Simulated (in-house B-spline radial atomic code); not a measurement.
**RPA and G0W0 on BLYP: Po⁶⁺**

Configuration [Xe] 4f14 5d10, mean-field start BLYP. Computed with an all-electron radial atomic-structure program (B-spline basis): all electrons, scalar-relativistic (spin-free one-electron X2C), finite nucleus, each spin shell either full or empty, empty states to l = 9 with an (l + 1/2)⁻⁴ tail; G0W0 by contour deformation at full frequency.

Without the two-electron picture change, the correlation of inner shells comes somewhat too large for so heavy an element.

Command:
```bash
python run_gw.py task.json out
```
Settings (radii: box in bohr, nucleus in fm):
```
Z                        84
electrons                78
configuration            [Xe] 4f14 5d10
hamiltonian              x2c
method                   b88,lyp
lmax                     9
rms_radius               5.5628
spin_polarised           False
box_radius               9.29
intervals                66
```

Run time, properties included: 6.8 s on 1 thread of Arm Neoverse N1 (shared host).

Energies (hartree):

```json
{"term": "mean-field total", "value": "-22191.21150"}
{"term": "Hartree-Fock functional on these orbitals", "value": "-22183.91426"}
{"term": "direct second order", "value": "-8.0066"}
{"term": "second-order exchange", "value": "1.982"}
{"term": "SOSEX correction", "value": "1.8815"}
```

Question: What is the RPA correlation energy, and what remains with SOSEX?

Answer: RPA gives -7.1247 hartree (-2.49 eV per electron); RPA + SOSEX gives -5.2432, and the second-order doubles -6.0246 hartree (no singles). RPA lacks exchange-type terms and so overcorrelates at short range.

Quasi-particle levels (eV):

```json
{"level": "5d", "occupied": "yes", "mean field": "-100.84", "Σx - vxc": "-10.01", "Σc": "?", "QP weight": "?", "G0W0": "?"}
{"level": "6s", "occupied": "no", "mean field": "-77.84", "Σx - vxc": "8.85", "Σc": "-2.68", "QP weight": "0.975", "G0W0": "-71.67"}
```

G0W0 = mean field + (Σx - vxc) + Σc, with Σc (partial-wave tail included) taken at the quasi-particle energy. Only the outer levels were computed. Levels of low weight are left out.

Question: Where does G0W0 put 5d?

Answer: At -111.12 eV, with Σc = -0.27 eV and a quasi-particle weight of 0.958. The tabulated removal energy is 108 ± 2 eV (NIST, tabulated theory); the calculation leaves out spin-orbit coupling, Breit and QED terms, and what these don't explain is the method's own error.
